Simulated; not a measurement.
Reactions of BH7SeSi2 (`[SiH3][SiH2]B[SeH]`).

Isolated molecules relaxed with PBE0-D4/def2-TZVP; ΔE leaves out vibrations. CCSD(T)/CBS adds triple-zeta CCSD(T) − MP2 to the extrapolated MP2 energy (def2 sets, frozen cores). This one scheme is used for every species. def2 core potentials past Kr. For Ge, I, Se outer-core shells are correlated without core-valence functions, which leaves a few kJ/mol of doubt a bond. Scalar relativity is left out up to krypton. Each species was taken in one conformer, which may not be the lowest.

Task: Order these by ΔE at CCSD(T)/CBS, lowest first. (Best estimate.)
A. `[SiH3][SiH2]B[SeH]` → `B[Se][SiH2][SiH3]`
B. `[SiH3][SiH2]B[SeH]` + `C[O][GeH]([F])[Cl]` → `C[O][Ge]([F])([Cl])[SeH]` + `B[SiH2][SiH3]`
C. `[SiH3][SiH2]B[SeH]` + `C=CCO` → `C=C([SeH])CO` + `B[SiH2][SiH3]`
D. `[SiH3][SiH2]B[SeH]` + HI → `[SiH3][SiH2]I` + `B[SeH]`
E. `[SiH3][SiH2]B[SeH]` + `C#CCS` → `C#CC[SeH]` + `[SiH3][SiH2]BS`
F. `[SiH3][SiH2]B[SeH]` + `BN[SiH2]Cl` → `BN([SiH2][SiH3])[SiH2]Cl` + `B[SeH]`
G. `[SiH3][SiH2]B[SeH]` + H–F → `FB[SiH2][SiH3]` + H₂Se
H. `[SiH3][SiH2]B[SeH]` + H₂ → `B[SiH2][SiH3]` + H₂Se

Result: D (-21.5 kcal/mol), A (-14.4 kcal/mol), F (-9.4 kcal/mol), G (-5.6 kcal/mol), E (-2.6 kcal/mol), B (+10.4 kcal/mol), H (+21.5 kcal/mol), C (+35.1 kcal/mol).

Largest T1 diagnostic: 0.016, for `[SiH3][SiH2]BS`.

Wall-clock times of runs on species here (2 to 15 atoms): PBE0-D4/def2-TZVP relaxation (18 runs), 0.15 to 71 s each on 2 to 4 threads, plus one NVIDIA H100 GPU for 2 of the runs; PBE0-D4/def2-TZVP vibrational analysis (16 runs), 0.15 s to 3.4 min each on 2 to 4 threads. They ran on various AMD EPYC, Arm Neoverse and Intel Xeon processors (where recorded). Some hosts and some GPUs were shared, and the program was a development build.
